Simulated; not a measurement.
Consider the formal exchange of groups at the Sb–Si bond: `[SiH3][SbH][Cl]` + `CBF` → `C[B](F)[SbH][Cl]` + SiH₄.

Isolated molecules relaxed with PBE0-D4/def2-TZVP; ΔE leaves out vibrations. CCSD(T)/CBS adds triple-zeta CCSD(T) − MP2 to the extrapolated MP2 energy (def2 sets, frozen cores). This one scheme is used for every species. DFT in def2-TZVPP. def2 core potentials past Kr. For Sb outer-core shells are correlated without core-valence functions, which leaves a few kJ/mol of doubt a bond. One conformer a species, not always the lowest.

(1) Is it downhill or uphill in electronic energy at CCSD(T)/CBS, and by how much? (An estimate is asked.)

(2) What do these levels give: revPBE-D4, ωB97M-V, r2SCAN0, CAM-B3LYP, MP2/def2-QZVPP, MP2/CBS(def2)? (Best estimate.)

Largest T1 diagnostic among the species: 0.013.

Results:

(1) The calculation gave: Uphill: ΔE = +6.5 kcal/mol.

(2) The calculation gave: revPBE-D4 6.2, ωB97M-V 6.1, r2SCAN0 7.1, CAM-B3LYP 6.6, MP2/def2-QZVPP 6.4, MP2/CBS(def2) 6.7 kcal/mol.

Leaving LDA and LC-ωPBE aside and taking each functional with its dispersion term where it has one, the values, not all of them listed here, spread over 1.2 kcal/mol, from ωB97M-V to BHLYP-D4. LDA lies −1.3 kcal/mol from PBE without D4. In def2-TZVPP, CCSD(T) changes the Hartree–Fock value by −2.3 kcal/mol (the triples alone add −0.4 kcal/mol) and MP2 changes it by −2.1 kcal/mol. At CCSD(T), def2-SVP lies −1.1 kcal/mol from the extrapolated value and def2-TZVPP −0.9 kcal/mol.

Wall times of runs on species here (5 to 9 atoms): revPBE-D4/def2-TZVPP single point (4 runs), 0.7 to 1.5 s each on 2 to 4 threads; PBE-D4/def2-TZVPP single point (4 runs), 0.6 to 2.7 s each on 2 to 4 threads; MP2/def2-QZVPP single point (2 runs), 4.2 to 15 s each on 4 threads; PBE0-D4/def2-TZVP vibrational analysis (4 runs), 9 s to 2 min each on 2 to 4 threads. They ran on AMD EPYC 7R13 or AMD EPYC 9R45 (where recorded). Some hosts were shared with other jobs. The program was a development build.
